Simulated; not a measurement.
Several starts with the same atoms were relaxed. GeH5Si, drawn as [SiH3][GeH2]. Multiplicity 2 throughout.

Start A:

```xyz
7

Si    -0.8661    -0.0520     0.4377
Ge     1.4478    -0.3210    -0.0633
H     -1.6417    -0.8377    -0.5240
H     -1.1955     1.3664     0.2908
H     -1.2322    -0.4817     1.7906
H      1.9935     1.1108    -0.3787
H      1.4941    -0.7845    -1.5533
```
Charge 0, spin multiplicity 2.

The numbers are results of PBE0/def2-TZVP, unrestricted as run, not measurements.

|  | start | first stationary point | final structure | point group; torsions H3-Si1-Ge2-H6 (°) | ΔE (kcal/mol) |
|---|---|---|---|---|---|
| A | torsions set: H3-Si1-Ge2-H6 = 120 deg | minimum | same bonds | Cs; -175 | 0.0 |
| B | flat 2D drawing taken as the geometry | saddle of order 2 (C2v; mode on H; against the end: Ge–Si 2.49 against 2.37 Å; sorted bond angles differing by up to 67°, perhaps another electronic state) | same bonds | Cs; 57 | 0.0 |
| C | torsions set: H3-Si1-Ge2-H6 = 90 deg | minimum | same bonds | Cs; 64 | 0.0 |
| D | torsions set: H3-Si1-Ge2-H6 = -60 deg | minimum | same bonds | Cs; -57 | 0.0 |
| E | torsions set: H3-Si1-Ge2-H6 = 0 deg | minimum | same bonds | Cs; 64 | 0.0 |
| F | reference geometry (rough xTB geometry) | minimum | same bonds | Cs; -57 | 0.0 |
| G | torsions set: H3-Si1-Ge2-H6 = 180 deg | minimum | same bonds | Cs; -176 | 0.0 |

A symmetric start tends to keep its symmetry and may stop on a saddle point; such points were followed down their imaginary modes. ΔE is the electronic energy of the final structure above the lowest one found. Bonds are judged by distance (1.2 times the sum of covalent radii, 1.32 for bridging hydrogen, 1.5 where pieces are held stiffly; atoms across a flat four-ring of two O, N, S or halogen bridges, and doubly bridged s-block atoms, are not joined). These are local relaxations, not a global search.
